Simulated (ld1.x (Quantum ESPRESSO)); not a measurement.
## Configuration tests for Mo (TM)

- Element: molybdenum
- Generator: ld1.x (Quantum ESPRESSO) 7.5
- Type: norm-conserving Troullier–Martins (Kleinman–Bylander form)
- Functional: PBE
- Relativity: scalar-relativistic
- Frozen core: [Ar] 3d10
- Valence charge: 14
- Reference configuration: 4s2 4p6 4d6 5s0 5p0
- Partial waves: 4s (bound): rc 1.70 bohr; 4p (bound): rc 2.10 bohr; 4d (bound): rc 2.30 bohr
- Local potential: all-electron potential smoothed inside 1.65 bohr (lloc = -1)
- Core correction: a·sin(br)/r model core, default radius (core density twice the valence density)

Energies are relative to the spin-unpolarised reference configuration 4s2 4p6 4d6 5s0 5p0; without spin polarisation the order of configurations can differ from experiment.

| valence configuration | charge | ΔE all-electron (eV) | error AE − PS (meV) |
| --- | --- | --- | --- |
| 4s2 4p6 4d5 5s1 5p0 | 0 | -0.763 | +129 |
| 4s2 4p6 4d5 5s0 5p0 | +1 | 6.127 | -0.4 |
| 4s2 4p6 4d4 5s0 5p0 | +2 | 21.589 | -1.2 |
| 4s2 4p6 4d5.5 5s0.5 5p0 | 0 | -0.483 | +59 |
| 4s2 4p6 4d4 5s1 5p0 | +1 | 7.301 | +208 |
| 4s2 4p5 4d5 5s1 5p0 | +1 | 43.204 | +181 |
| 4s2 4p6 4d4 5s2 5p0 | 0 | -0.564 | +316 |

Levels in the configuration 4s2 4p6 4d5.5 5s0.5 5p0:

```
level  all-electron (eV)  pseudo (eV)
   4s            -63.192      -63.126
   4p            -37.387      -37.340
   4d             -2.967       -2.940
   5s             -3.744       -3.843
```

The calculation behind this needed 1.8 s on one thread (processor not recorded).
